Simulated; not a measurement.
Reactions of C2H7FSSi (`CC(S)[SiH2]F`).

Gas-phase electronic energies from the program, PBE0-D4/def2-TZVP geometries. CBS: MP2 limit from def2 TZ/QZ plus the TZ coupled-cluster correction, frozen cores. This one scheme is used for every species. DFT in def2-TZVPP. Triplets are unrestricted, without spin–orbit coupling. For Ga outer-core shells are correlated without core-valence functions, which leaves a few kJ/mol of doubt a bond. Scalar relativity is left out up to krypton. One conformer a species, not always the lowest.

```tsv
reaction	CCSD(T)/CBS(def2) (eV)
`CC(S)[SiH2]F` → `C[SiH](F)CS`	-0.49
`CC(S)[SiH2]F` + `NBO` → `NBO[SiH2]F` + `CCS`	?
`CC(S)[SiH2]F` + H₂ → `F[SiH2]CS` + CH₄	-0.64
`CC(S)[SiH2]F` → `C[Si](C)(F)S`	?
`CC(S)[SiH2]F` → `FCSC[SiH3]`	2.38
`CC(S)[SiH2]F` + `BCS` → `BCS[SiH2]F` + `CCS`	-0.67
`CC(S)[SiH2]F` + `C[CH](C)[GaH2]` → `F[SiH2][GaH2]` + `CC(C)C(C)S`	?
`CC(S)[SiH2]F` + H₂ → `CCS` + `F[SiH3]`	-0.14
`CC(S)[SiH2]F` → `C[SiH2]SCF`	1.25
`CC(S)[SiH2]F` → `[CH2]` (triplet) + `F[SiH2]CS`	4.58
```

Q: Fill in the missing values. (Best estimate.)

A: The calculation gave: `CC(S)[SiH2]F` + `NBO` → `NBO[SiH2]F` + `CCS`: -1.15 eV; `CC(S)[SiH2]F` → `C[Si](C)(F)S`: -1.77 eV; `CC(S)[SiH2]F` + `C[CH](C)[GaH2]` → `F[SiH2][GaH2]` + `CC(C)C(C)S`: +0.07 eV.

Largest T1 diagnostic: 0.013, for `F[SiH2][GaH2]`.

Wall-clock times of runs on species here: PBE0-D4/def2-TZVP vibrational analysis (13 runs), 0.15 s to 3.4 min each. They ran on 2 to 4 threads of various AMD EPYC, Arm Neoverse and Intel Xeon processors (where recorded). Some shared hosts; development build.
